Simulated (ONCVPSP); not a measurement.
## Building the ONCV potential for Pu (PBE, fully relativistic).

plutonium (Pu), optimised norm-conserving Vanderbilt (ONCV), made with ONCVPSP 4.0.1 (PBE, fully relativistic). Core [Xe] 4f14 5d10, reference 5f6 6s2 6p6 7s1.5 7p0.5. Waves: 6s+7s: rc 0.60 bohr, ncon 3, nbas 7, qcut 17.8 1/bohr, 2 projectors; 6p+7p: rc 2.45 bohr, ncon 4, nbas 9, qcut 6.9 1/bohr, 2 projectors; d scattering state at 0.38 Ha: rc 1.85 bohr, ncon 4, nbas 7, qcut 6.1 1/bohr, 1 projector; 5f: rc 1.70 bohr, ncon 4, nbas 8, qcut 9 1/bohr, 2 projectors, debl 1.5 Ha. Local part: polynomial inside 0.50 bohr (lpopt 5, dvloc0 6 Ha). Core correction: Teter function fitted to the true core (icmod 2), fcfact 0.25.

Open shells are filled in proportion to 2j + 1.

Task: Does the generator finish with these settings?

Result: No. ONCVPSP 4.0.1 stopped with "ERROR pspot: first pseudo wave function has node, program will stop": the optimised pseudo-wave of the first projector has a node, so the radial equation cannot be inverted for a potential. The 6s radius of 0.60 bohr lies inside the outermost node of the all-electron wave at 0.75 bohr. It happened in the s channel.

Cost: the ONCVPSP run behind this lasted 0.8 s of wall time on one thread (processor not recorded).
